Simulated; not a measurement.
All-electron atom: Fm44+ in [Kr] 4d10 4f10 (the NIST ground configuration). All-electron calculation, Dirac Kohn-Sham, PBE, spin-unpolarised, spherical densities, point nucleus; open shells fill j = l - 1/2 first. Program: a radial shooting solver on a logarithmic mesh with Libxc functionals.

Spin-orbit splittings of the eigenvalues, e(l+1/2) - e(l-1/2), with zeta = 2 splitting/(2l+1) and mean radii in bohr:

| shell | occ. | splitting (eV) | zeta (eV) | <r> j=l-1/2 | <r> j=l+1/2 |
|---|---|---|---|---|---|
| 2p | 6 | 5862 | 3908 | 0.03947 | 0.05086 |
| 3p | 6 | 1390 | 926.9 | 0.1204 | 0.1405 |
| 3d | 10 | 267.4 | 107.0 | 0.1205 | 0.1263 |
| 4p | 6 | 404.0 | 269.3 | 0.2684 | 0.3030 |
| 4d | 10 | 74.60 | 29.84 | 0.2934 | 0.3028 |
| 4f | 10 | 22.13 | 6.323 | 0.2786 | 0.2828 |

The calculation behind this took 0.12 s (wall time) on one thread (processor not recorded).
